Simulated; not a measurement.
Species: Ag+. Configuration: [Ar] 3d10 4p6 4d10 4f2 (not the ground configuration). Method: Dirac Kohn-Sham, LDA (Slater exchange, Perdew-Wang correlation), spin-unpolarised, spherical densities, finite nucleus; open shells fill j = l - 1/2 first; Fermi nuclear charge, rms radius 4.5454 fm; computed with a radial shooting solver on a logarithmic mesh with Libxc functionals.

Normalised radial functions P(r) = r R(r) (large component), r in bohr:

```
   r/bohr * 4d3/2 (the largest magnitude, 0.969, reaches the edge; | marks zero)
  0.00146                             *
 0.002011                             *
 0.002747                             *
 0.003753                             *
 0.005127                             *
 0.007061                             *
 0.009646                             *
  0.01318                             *
    0.018                             *
  0.02479                             *
  0.03387                             |*
  0.04627                             | *
  0.06372                             |  *
  0.08705                             |    *
   0.1189                             |        *
   0.1625                             |            *
   0.2238                             |             *
   0.3057                             |          *
   0.4176                             |*
   0.5705                *            |
   0.7857    *                        |
    1.073  *                          |
    1.466        *                    |
    2.003                 *           |
    2.759                        *    |
    3.769                            *|
    5.149                             *
    7.091                             *
    9.687                             *
    13.23                             *
    18.08                             *
```

4d3/2: eigenvalue -36.878 eV, 1 radial node at r = 0.426 bohr, <r> = 1.21 bohr, 90 % of the charge inside 1.88 bohr.

The run behind this took 0.15 s (wall time) on one thread (processor not recorded).
